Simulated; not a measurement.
A made-up structure of CH₄B₂O, singlet:

| atom | x (Å) | y (Å) | z (Å) |
| --- | --- | --- | --- |
| B1 | -1.1495 | 0.3909 | -0.4584 |
| C2 | -0.2502 | -0.8187 | -1.0148 |
| B3 | 0.5790 | -0.2066 | 0.2211 |
| O4 | 1.8180 | -0.2468 | 1.1010 |
| H5 | -0.3524 | 0.9219 | 0.6715 |
| H6 | -2.2528 | 1.1312 | -0.5286 |
| H7 | -0.2571 | -1.6610 | -1.8727 |
| H8 | 1.8649 | 0.4892 | 1.8809 |

It is relaxed with PBE-D4/def2-SVP and then PBE0-D4/def2-TZVP. Atoms count as bonded within 1.22 times the sum of their covalent radii (H–H: 0.88 Å). The end point is not checked to be a true minimum.

(1) Does its bonding change? (Judge from chemistry; the calculation decides.)

## Answers

(1) The calculation gives: Yes. Formed: B1–H5, B3–H5; broken: none.

Where it ends: The first stage lowers the energy by 1.88 eV in 7 steps. It ends as CH₄B₂O ([OH][B]12[H][BH]1[CH]2):
B1  (-1.026, 0.349, -0.409)
C2  (-0.223, -0.731, -0.906)
B3  (0.517, -0.184, 0.197)
O4  (1.623, -0.220, 0.983)
H5  (-0.315, 0.823, 0.599)
H6  (-2.011, 1.010, -0.472)
H7  (-0.229, -1.483, -1.672)
H8  (1.665, 0.437, 1.679)
(Å)

Labels in which every atom is bracketed show which atoms are joined, not bond orders.

For scale, one of the runs: PBE0-D4/def2-TZVP relaxation, 148 basis functions, launched by `dft run in.yaml --threads 2 --pin off --events-out ev --progress --plain --max-ram 4352MiB`. The run took about 13 s on 2 CPU threads of an Arm Neoverse V2 (shared host).
